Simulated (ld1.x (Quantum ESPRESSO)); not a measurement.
**Pseudopotential generation for rhenium: PAW, LDA (PZ), fully relativistic.**

- Element: Re (Z = 75)
- Generator: ld1.x (Quantum ESPRESSO) 7.5
- Type: PAW
- Functional: LDA (PZ)
- Relativity: fully relativistic
- Frozen core: [Kr] 4d10 4f14 5s2
- Valence charge: 13
- Reference configuration: 5p6 5d6 6s1 6p0
- Partial waves: 6s (bound): rcut 1.90, rcutus 2.65 bohr; 6s channel at 3.55 Ry: rcut 1.90, rcutus 2.65 bohr; 5p (bound): rcut 1.60, rcutus 1.65 bohr; 6p (bound, empty): rcut 1.60, rcutus 1.65 bohr; 5d (bound): rcut 1.35, rcutus 1.80 bohr; 5d channel at 0.6 Ry: rcut 1.35, rcutus 1.80 bohr; 5f channel at 0.05 Ry: rcut 1.70, rcutus 2.20 bohr; 5f channel at 1.6 Ry: rcut 1.70, rcutus 2.20 bohr
- Local potential: all-electron potential smoothed inside 1.40 bohr (lloc = -2)
- Core correction: Bessel-smoothed model core inside 1.05 bohr
- Augmentation charge: PSQ, inside the norm-conserving radii

Open shells are filled in proportion to 2j + 1 (rel_dist='average').

All-electron outer shells of the reference configuration (LDA (PZ), scalar-relativistic, ld1.x):

```csv
shell,level (eV),outermost node (bohr),outermost maximum (bohr)
5s,-83.38,0.52,0.93
5p,-45.22,0.56,1.06
4f,-40.42,–,0.41
6s,-5.55,1.25,2.61
5d,-4.22,0.62,1.45
6p,-1.19,1.50,3.79
```

**Question.** Is a potential produced?

**Answer.** No. ld1.x (Quantum ESPRESSO) 7.5 stopped with "new_paw_hamiltonian: negative rho": the spherical valence density built from the smooth waves and the augmentation charge turned negative at some radius.

Cost: the calculation behind this lasted 0.3 s of wall time on one thread (processor not recorded).
